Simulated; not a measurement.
Valence configurations of Ts I (all share [Rn]). Method: non-relativistic Kohn-Sham, r2SCAN, spin-polarised, spherical densities, point nucleus; open shells are filled with parallel spins first (spin-orbit coupling, left out, can overturn this in heavy ions); meta-GGA in the generalised Kohn-Sham scheme; relativity is left out, which matters for an element this heavy; computed with a radial shooting solver on a logarithmic mesh with Libxc functionals. Energies are relative to 5f14 6d10 7s2 7p5; eigenvalues in eV for spin up.

| valence | E (eV) | moment (Bohr magnetons) | e(5f) | e(6d) | e(7p) | e(7s) |
|---|---|---|---|---|---|---|
| 5f14 6d10 7s2 7p5 | 0.000 | 1 | -177.20 | -40.431 | -6.928 | -14.103 |
| 5f14 6d10 7s1 7p6 | 7.095 | 1 | -178.19 | -41.386 | -7.375 | -14.755 |
| 5f13 6d10 7s2 7p6 | 176.90 | 1 | -191.83 | -46.097 | -7.587 | -15.309 |
| 5f14 6d9 7s2 7p6 | 35.200 | 1 | -182.80 | -44.742 | -7.559 | -15.233 |
| 5f13.5 6d10 7s2 7p5.5 | 86.945 | 1 | -184.50 | -43.263 | -7.262 | -14.713 |

A standard periodic table (an extrapolation for this element) lists [Rn] 5f14 6d10 7s2 7p5 as the ground configuration; this level of theory agrees among the configurations tried. The energies are those of spherical high-spin densities, not of single terms. Relativity is left out, which favours d and f over s occupation in heavy atoms.

Cost: 5 timed runs behind this needed 0.27 to 0.28 s of wall time each (median 0.28 s), on one thread (processor not recorded).
